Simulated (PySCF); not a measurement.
H6O3SSi2, singlet, at a GFN2-xTB geometry.

Here is a job for PySCF.
```python
from pyscf import gto, scf, dft, solvent

mol = gto.Mole()
mol.atom = '''
    Si    1.68532072    0.18143558   -1.59562768
    S     0.12645914   -1.08300550   -0.85179735
    Si   -0.63890822    0.12875635    0.73301217
    O    -2.16328847   -0.31822584    1.06451836
    O    -0.46558064    1.65316211    0.21501798
    O     0.19502304    0.00795988    2.11565240
    H     2.54363274    0.58071088   -0.48796240
    H     2.36468384   -0.70614557   -2.52720399
    H     1.09149202    1.33302006   -2.25900249
    H    -2.76478476   -0.53676565    0.35819530
    H    -0.58053317    2.36848657    0.83640411
    H     0.14315635   -0.79707425    2.62343444
'''
mol.basis = '6-31g'
mol.verbose = 4
mol.build()

mf = dft.RKS(mol)
mf.xc = 'pbe'
mf = mf.PCM()
mf.with_solvent.method = 'IEF-PCM'
mf.with_solvent.eps = 32.613
mf.kernel()
```

Q: What does this run give for the total energy, number of basis functions, nuclear repulsion energy, HOMO energy, dipole moment, Mulliken (on the basis functions themselves) charges in atom order?

A: 
```yaml
total_energy: -1205.6702 Eh
number_of_basis_functions: 78
nuclear_repulsion_energy: 487.0580 Eh
HOMO energy: -6.28 eV
dipole_moment: 1.39 D
Mulliken (on the basis functions themselves) charges in atom order: Si1 0.38, S2 -0.48, Si3 1.08, O4 -0.73, O5 -0.74, O6 -0.73, H7 -0.04, H8 -0.05, H9 -0.04, H10 0.45, H11 0.45, H12 0.45
```
